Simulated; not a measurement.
Br2Si, charge -1, doublet, geometry from GFN2-xTB (a state made from the parent by changing its charge; the spin is typed, not shown lowest) (a gas-phase anion, which may not be bound at this level); PBE0/6-31G run with an electronic-structure code.

This input is right and runs as meant.

The input:
Input:
```yaml
crystal:
  periodic: [false, false, false]
  atoms:
    - {symbol: Si, position_ang: [-0.02533964, -0.00465700, 1.31997514]}
    - {symbol: Br, position_ang: [1.11399650, -1.69753432, -0.24869921]}
    - {symbol: Br, position_ang: [-1.10386065, 1.69939712, -0.27929084]}
basis:
  gaussian:
    orbitals: 6-31G
hamiltonian:
  xc: pbe0
total_charge: -1
magnetization: {spin_polarized: true, initial_magnetization: 1}
```

It converges to -5436.43664 Eh.

Edit:
```diff
 magnetization: {spin_polarized: true, initial_magnetization: 1}
+kpoints:
+  mp_grid: {grid: [1, 1, 1]}
```

### Question
What does the program do after this edit?

### Answer
A plane-wave key was typed in a Gaussian-basis run. The program stops before any SCF cycle: `Error: invalid value for 'basis.gaussian': such a run doesn't read kpoints; remove what it names`.

Edit:
Input:
```diff
   gaussian:
-    orbitals: 6-31G
+  orbitals: 6-31G
 hamiltonian:
```

### Question
What does the program do after this edit?

### Answer
The block under gaussian lost its indent. The program stops before any SCF cycle: `Error: YAML parse error: error: line 8 column 11: 'gaussian:' is empty; name the basis at 'orbitals', or remove the key`.

Edit:
```diff
 total_charge: -1
-magnetization: {spin_polarized: true, initial_magnetization: 1}
```

### Question
What happens when this is run?

### Answer
The magnetization block was left out for an open shell. The run ends without an error, but with the result of another method (restricted open-shell): -5436.43624 Eh against -5436.43664 Eh for the correct input (0.253 kcal/mol).

Edit:
```diff
   xc: pbe0
-total_charge: -1
 magnetization: {spin_polarized: true, initial_magnetization: 1}
```

### Question
What happens when this is run?

### Answer
The total_charge line was left out, so the charge defaults to 0. The program stops before any SCF cycle: `Error: a molecule whose nuclei and cores have a total charge of 84 cannot have a net charge of 0 together with 1 unpaired electrons`.
